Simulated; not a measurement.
Th I, 90 electrons, occupied as [Rn] 6d2 7s2 (the NIST ground configuration). All-electron calculation, scalar-relativistic Kohn-Sham, PBE, spin-unpolarised, spherical densities, finite nucleus; Fermi nuclear charge, rms radius 5.7848 fm. Program: a radial shooting solver on a logarithmic mesh with Libxc functionals.

Unscreened Slater integrals over Kohn-Sham orbitals (hartree).

\begin{tabular}{lr}
integral & value \\ \hline
F0(6d,6d) & 0.28879 \\
F2(6d,6d) & 0.14861 \\
F4(6d,6d) & 0.097510 \\
F0(6d,7s) & 0.24512 \\
G2(6d,7s) & 0.094511 \\
F0(6d,6p) & 0.34797 \\
F2(6d,6p) & 0.15545 \\
G1(6d,6p) & 0.16112 \\
G3(6d,6p) & 0.10077 \\
F0(6d,6s) & 0.36100 \\
G2(6d,6s) & 0.076172 \\
F0(7s,7s) & 0.22174 \\
F0(7s,6p) & 0.27278 \\
G1(7s,6p) & 0.025478 \\
F0(7s,6s) & 0.27866 \\
G0(7s,6s) & 0.010875 \\
F0(6p,6p) & 0.47949 \\
F2(6p,6p) & 0.26214 \\
F0(6p,6s) & 0.52244 \\
G1(6p,6s) & 0.32740 \\
F0(6s,6s) & 0.58538 \\
\end{tabular}

Derived for the open shells (J is the average intra-shell exchange parameter used in DFT+U). 6d: Racah B = F2/49 - 5 F4/441 = 0.001927 hartree, C = 35 F4/441 = 0.007739 hartree, C/B = 4.02, F4/F2 = 0.656, J = (F2 + F4)/14 = 0.01758 hartree.

Cost: the run behind this took 0.16 s of wall time on one thread (processor not recorded).
